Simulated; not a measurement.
Results of a calculation; reference values are marked as such.
Question: These are the eigenvalues of the occupied orbitals of an atom or ion with whole-number occupations (hartree). Level of theory: Dirac Kohn-Sham, PBE, spin-unpolarised, spherical densities, point nucleus (a radial shooting solver on a logarithmic mesh with Libxc functionals).

1s1/2: -4223.528
2s1/2: -849.3513
2p1/2: -821.3183
2p3/2: -688.0172
3s1/2: -271.1314
3p1/2: -258.6472
3p3/2: -227.4904
3d3/2: -208.0133
3d5/2: -201.6463
4s1/2: -118.4288
4p1/2: -112.8644
4p3/2: -103.1721
4d3/2: -94.55493
4d5/2: -92.60226

Which element is it, and in what charge state? The configuration may be excited. Open shells, if any, are shared by 2j + 1.

Answer: Z = 91, protactinium, charge +46: Pa46+ in [Kr] 4d9. The list shows which subshells hold electrons but not how many an open one holds; the 1s level, -4223.5 hartree, gives Z - s = 91.9 by -(Z - s)^2/2, which with screening and relativity narrows Z to a few neighbours, and the depths of the outer levels then fix element, charge and occupations together.

Time and hardware: the run behind this took 0.12 s on one thread (processor not recorded).
